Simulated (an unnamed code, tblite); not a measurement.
Compound nanocrystal family: gap (eV) at several levels, gas phase, relaxed structures; the unnamed code, xTB through tblite. Core potentials for In, Sb in the def2 sets, no spin–orbit coupling. Levels of anions in sets without diffuse functions are rough. A dash marks a value that wasn't run or was left out as unsound. The structures are stationary points that may keep the symmetry of their start.

```json
{"species": "Al10As9H26⁻, cut from wurtzite", "state": "singlet", "geometry": "PBE-D4/def2-SVP", "GFN1-xTB": "3.55", "GFN2-xTB": "2.38", "PBE-D4/def2-SVP": "3.68", "PBE-D4/def2-TZVP": "3.62", "PBE0-D4/def2-SVP": "5.33", "PBE0-D4/def2-TZVP": "5.25"}
{"species": "C4H14Si4, cut from wurtzite", "state": "singlet", "geometry": "PBE-D4/def2-SVP", "GFN1-xTB": "5.91", "GFN2-xTB": "5.12", "PBE-D4/def2-SVP": "6.49", "PBE-D4/def2-TZVP": "6.16", "PBE0-D4/def2-SVP": "8.54", "PBE0-D4/def2-TZVP": "8.15"}
{"species": "In13P13H30, cut from zinc blende", "state": "singlet", "geometry": "PBE-D4/def2-SVP", "GFN1-xTB": "2.49", "GFN2-xTB": "2.73", "PBE-D4/def2-SVP": "3.27", "PBE-D4/def2-TZVP": "3.22", "PBE0-D4/def2-SVP": "4.92", "PBE0-D4/def2-TZVP": "4.86"}
{"species": "Ga6Sb6H18, cut from wurtzite", "state": "singlet", "geometry": "PBE-D4/def2-SVP", "GFN1-xTB": "3.30", "GFN2-xTB": "–", "PBE-D4/def2-SVP": "3.39", "PBE-D4/def2-TZVP": "3.37", "PBE0-D4/def2-SVP": "4.95", "PBE0-D4/def2-TZVP": "4.91"}
{"species": "B6P5H18⁻, cut from wurtzite", "state": "singlet", "geometry": "PBE-D4/def2-SVP", "GFN1-xTB": "5.11", "GFN2-xTB": "3.88", "PBE-D4/def2-SVP": "4.61", "PBE-D4/def2-TZVP": "–", "PBE0-D4/def2-SVP": "6.54", "PBE0-D4/def2-TZVP": "–"}
```

Estimate the rows for Al8As8H22, cut from wurtzite (singlet, PBE-D4/def2-SVP geometry); B4As5H16⁺, cut from zinc blende, disc (singlet, r2SCAN-D4/def2-SVP geometry).


| species | state | geometry | GFN1-xTB | GFN2-xTB | PBE-D4/def2-SVP | PBE-D4/def2-TZVP | PBE0-D4/def2-SVP | PBE0-D4/def2-TZVP |
| --- | --- | --- | --- | --- | --- | --- | --- | --- |
| Al8As8H22, cut from wurtzite | singlet | PBE-D4/def2-SVP | 3.70 | 2.65 | 3.96 | 3.88 | 5.64 | 5.55 |
| B4As5H16⁺, cut from zinc blende, disc | singlet | r2SCAN-D4/def2-SVP | 5.44 | 5.78 | 5.26 | 5.25 | 7.21 | 7.18 |

Cost: r2SCAN-D4/def2-SVP relaxation in the unnamed code (25 atoms), 85 s on 4 threads. Time covers all that its run computed. The hosts were shared with other jobs. The unnamed code was a development build.
